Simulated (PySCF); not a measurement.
**How the method moves the HOMO and LUMO of `[SiH3]c1cnncn1`**

Species: C₃H₅N₃Si.
Structure used (PBE0-D3(BJ)/def2-SVP), in Å, numbered top down from 1:
```
atom  x, y, z in Å
Si1    1.6265    0.6293   -0.0766
C2    -0.2676    0.8115   -0.0236
C3    -0.9204    2.0556    0.0157
N4    -2.2421    2.1599    0.0543
N5    -2.9626    1.0583    0.0549
C6    -2.3287   -0.1095    0.0158
N7    -1.0103   -0.2965   -0.0235
H8     1.9673   -0.8172   -0.1115
H9     2.2082    1.2856    1.1324
H10    2.1446    1.3285   -1.2906
H11   -0.3680    3.0013    0.0168
H12   -2.9682   -0.9991    0.0170
```

Basis pcSseg-1 throughout (PySCF), one geometry. Isolated species at its PBE0-D3(BJ)/def2-SVP geometry, gas phase.

Q: How do the orbital energies, the gap and the dipole change with the method?

A: 
| method | kind | HOMO (eV) | LUMO (eV) | gap (eV) | μ (D) | SCF cycles |
| --- | --- | --- | --- | --- | --- | --- |
| PBE | GGA | -5.36 | -3.28 | 2.08 | 2.61 | 16 |
| BP86 | GGA | -5.50 | -3.39 | 2.11 | 2.65 | 16 |
| KT3 | GGA | -5.56 | -3.17 | 2.39 | 2.56 | 16 |
| KT2 | GGA | -5.59 | -3.19 | 2.39 | 2.63 | 16 |
| B97-2 | global hybrid | -6.69 | -2.41 | 4.29 | 2.73 | 14 |
| mPW1PW91 | global hybrid | -7.02 | -2.37 | 4.64 | 2.77 | 14 |
| CAM-B3LYP | range-separated hybrid | -8.40 | -1.18 | 7.22 | 2.81 | 14 |
| HF | Hartree–Fock | -10.93 | 1.46 | 12.40 | 2.92 | 13 |

The HOMO spans 5.57 eV, from PBE down to HF, and the gap runs from 2.08 eV (PBE) to 12.40 eV (HF). Over the methods PBE (0 %), BP86 (0 %), KT3 (0 %), KT2 (0 %), B97-2 (21 %), mPW1PW91 (25 %), HF (100 %), a straight line through the gap against the share of exact exchange rises by 1.01 eV for each 10 % (correlation coefficient 0.999). The dipole ranges from 2.56 D (KT3) to 2.92 D (HF). This basis has no diffuse functions.

Cost: 8 timed runs behind this (inputs of 12 atoms) took 6.7 to 18 s of wall time each (median 18 s), on one thread of Arm Neoverse V2. For example: HF/pcSseg-1 NMR shielding, 6.7 s; B97-2/pcSseg-1 NMR shielding, 13 s; CAM-B3LYP/pcSseg-1 NMR shielding, 18 s; BP86/pcSseg-1 NMR shielding, 18 s; KT2/pcSseg-1 NMR shielding, 18 s; PBE/pcSseg-1 NMR shielding, 18 s. Each time covers all that its run computed. The hosts were shared with other jobs.
